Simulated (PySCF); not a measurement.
# Distorted geometries of Yb(CH3)3

Yb(CH3)3 (singlet in the valence; each metal's 4f electrons, 13 of them, lie in its core potential, out of spins and levels). PySCF 2.14.0, RKS r2SCAN, Yb lcecp-1-SVP with ECP59, C def2-SVP, H def2-SVP; non-relativistic Hamiltonian with scalar-relativistic core potentials where named; density fitting; no spin-orbit coupling. Relaxed geometry:

```xyz
13

Yb    0.0000    0.0000   -0.8139
C     2.1570   -0.0211    0.0438
H     2.9373    0.4801   -0.5653
H     2.1452    0.5190    1.0134
H     2.5331   -1.0401    0.2637
C    -1.0602    1.8785    0.0438
H    -1.8844    2.3037   -0.5653
H    -1.5220    1.5983    1.0134
H    -0.3658    2.7138    0.2637
C    -1.0968   -1.8574    0.0438
H    -1.0528   -2.7838   -0.5653
H    -0.6231   -2.1173    1.0134
H    -2.1673   -1.6737    0.2637
```

Order these distorted geometries by energy above the relaxed one, lowest first.
A.
```xyz
13

Yb   -0.0083    0.0156   -0.8018
C     2.1669   -0.0534    0.0537
H     2.9398    0.4476   -0.5911
H     2.1313    0.5480    0.9929
H     2.5429   -1.0724    0.2170
C    -0.9885    1.8749    0.0216
H    -1.9207    2.3225   -0.5064
H    -1.5089    1.6548    1.0328
H    -0.3557    2.6975    0.2917
C    -1.1005   -1.8453    0.0356
H    -1.0749   -2.7605   -0.5532
H    -0.6515   -2.1000    1.0149
H    -2.1717   -1.7293    0.2451
```
B.
```xyz
13

Yb   -0.0222    0.1211   -0.7095
C     2.2721   -0.0716   -0.0096
H     2.8297    0.6417   -0.5465
H     2.2470    0.5312    0.9635
H     2.3799   -1.0646    0.2980
C    -1.0978    1.9538    0.2142
H    -1.9460    2.3576   -0.5669
H    -1.5374    1.4924    0.8426
H    -0.3687    2.8210    0.0979
C    -1.1323   -1.8277    0.0659
H    -1.1563   -2.8986   -0.5338
H    -0.4367   -2.2307    1.0597
H    -2.0313   -1.8253    0.2771
```
C.
```xyz
13

Yb    0.1586   -0.0175   -0.6580
C     2.1333   -0.0526    0.0320
H     2.9835    0.3870   -0.7751
H     2.0540    0.4749    0.9844
H     2.6959   -0.9853    0.4952
C    -1.0220    1.9280    0.0746
H    -1.9603    2.3065   -0.5488
H    -1.5873    1.4814    1.2190
H    -0.3675    2.7909    0.3327
C    -1.0151   -1.9339   -0.0298
H    -0.9511   -2.6966   -0.6572
H    -0.7986   -2.0725    0.7765
H    -2.3234   -1.6104    0.2073
```

A (0.21 eV), B (3.93 eV), C (4.48 eV).

Which forces (eV/Å) act in the one that lies 0.21 eV up?


```
Yb   0.40 -0.52 -0.23
C   -0.01  0.73 -0.64
H   -0.33 -0.13  0.26
H    0.17 -0.41 -0.05
H    0.05 -0.15  0.41
C   -3.06  0.04  0.88
H    1.30 -0.42  0.25
H    0.73 -0.16 -0.94
H    0.80  1.06  0.05
C   -0.10  0.31  0.27
H    0.28 -0.60 -0.40
H    0.12 -0.04  0.04
H   -0.36  0.29  0.12
```
Forces carry noise of the integration grid, about 0.01 to 0.03 eV/Å.

No frequency check is given that shows the relaxed geometry to be a minimum. An lcecp potential fixes the number of 4f electrons, so in runs with it no electron can move into or out of that shell.

Timing: 4 timed runs behind this (inputs of 13 atoms) took 10 s to 4 min of wall time each, on 2 threads of Arm Neoverse V1. The hosts were shared with other jobs.
